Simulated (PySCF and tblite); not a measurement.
Results of a calculation; reference values are marked as such.
System: C₂H₈B₂N₂, numbered as in [CH2:1]=[CH:2][BH:3][NH:4][BH:5][NH2:6].

For the rotation about the B5–N4 bond (torsion N6–B5–N4–B3 from 0° to 180°, rising): electronic barrier 9.22 kcal/mol, zero-point change -0.76 kcal/mol, thermal and entropy terms at 298.15 K a further 0.36 kcal/mol (symmetry numbers apart). The minimum is Cs, the saddle C1. The path came from a restrained scan, a climbing-image band and a saddle search at GFN2-xTB; energies are BP86/pcSseg-1 + D3(BJ)//GFN2-xTB, thermal terms GFN2-xTB. Rate constants are transition-state-theory values, counting equivalent paths, without tunnelling. Run with tblite and PySCF.

Q: How many equivalent paths lead out of the minimum?

A: 2: the symmetry number of the minimum is 1, that of the saddle displaced along its mode 1, and the displaced saddle is chiral while the minimum is not, which doubles the count.

Q: Work out the rate at 298.15 K.

A: ΔG‡ = 8.82 kcal/mol; k_B T/h = 6.2×10¹² s⁻¹; exp(−ΔG‡/RT) = 3.4×10⁻⁷; times 2 gives k = 4.3×10⁶ s⁻¹. Wigner's tunnelling factor for the 219i cm⁻¹ mode would be 1.05.

Cost: the calculation behind this (14 atoms in its input) took 50 s of wall time on one thread of Intel Xeon 6975P-C, with a peak memory of 0.58 GiB. The host was shared with other jobs.
